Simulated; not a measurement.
The actinium ion Ac5+, 84 electrons, occupied as [Hg] 6p4 (the NIST ground configuration).

All-electron calculation, scalar-relativistic Kohn-Sham, PBEsol, spin-polarised, spherical densities, point nucleus; open shells are filled with parallel spins first (spin-orbit coupling, left out, can overturn this in heavy ions). Program: a radial shooting solver on a logarithmic mesh with Libxc functionals.

Energy parts (eV):
| part | energy |
|---|---|
| total | -699124.21 |
| kinetic | 812312.71 |
| electron-nucleus | -1757500.98 |
| Hartree | 257951.84 |
| exchange-correlation | -11887.77 |

Orbitals (lengths in bohr, moments of r in powers of bohr; r(90%) holds 90 % of the orbital's charge):
orbital,occ.,eigenvalue (eV),<r^4>,r(90%)
1s up,1,-107139.8,2.327e-07,0.0264
1s down,1,-107139.7,2.327e-07,0.0264
2s up,1,-19819.67,0.00003240,0.0939
2s down,1,-19819.63,0.00003240,0.0939
2p up,3,-16645.35,0.00002866,0.0909
2p down,3,-16645.28,0.00002866,0.0909
3s up,1,-4979.518,0.001148,0.228
3s down,1,-4979.465,0.001148,0.228
3p up,3,-4091.044,0.001340,0.238
3p down,3,-4090.986,0.001340,0.238
3d up,5,-3282.587,0.001032,0.223
3d down,5,-3282.532,0.001032,0.223
4s up,1,-1274.138,0.02370,0.483
4s down,1,-1274.053,0.02370,0.483
4p up,3,-983.6512,0.03256,0.524
4p down,3,-983.5615,0.03255,0.524
4d up,5,-678.6165,0.04159,0.559
4d down,5,-678.5177,0.04158,0.559
4f up,7,-350.3661,0.05177,0.590
4f down,7,-350.2615,0.05174,0.590
5s up,1,-311.9643,0.4548,1.01
5s down,1,-311.7445,0.4543,1.01
5p up,3,-224.1243,0.7537,1.15
5p down,3,-223.8997,0.7501,1.14
5d up,5,-128.8977,1.639,1.40
5d down,5,-128.5141,1.608,1.39
6s up,1,-87.5864,9.851,2.18
6s down,1,-85.9583,9.741,2.17
6p up,3,-65.1023,18.99,2.57
6p down,1,-63.2397,19.28,2.58

The highest occupied level is 6p down at -63.240 eV. For comparison, the ionisation energy in NIST's Atomic Spectra Database is 67 eV (theoretical). In exact Kohn-Sham theory the highest level is minus the ionisation energy, but local and semilocal functionals leave it too shallow, through self-interaction and a potential that decays too fast; potentials with the right tail come closer. Spin moment in Bohr magnetons: 2.

Run time: the calculation behind this took 0.34 s (wall time) on one thread (processor not recorded).
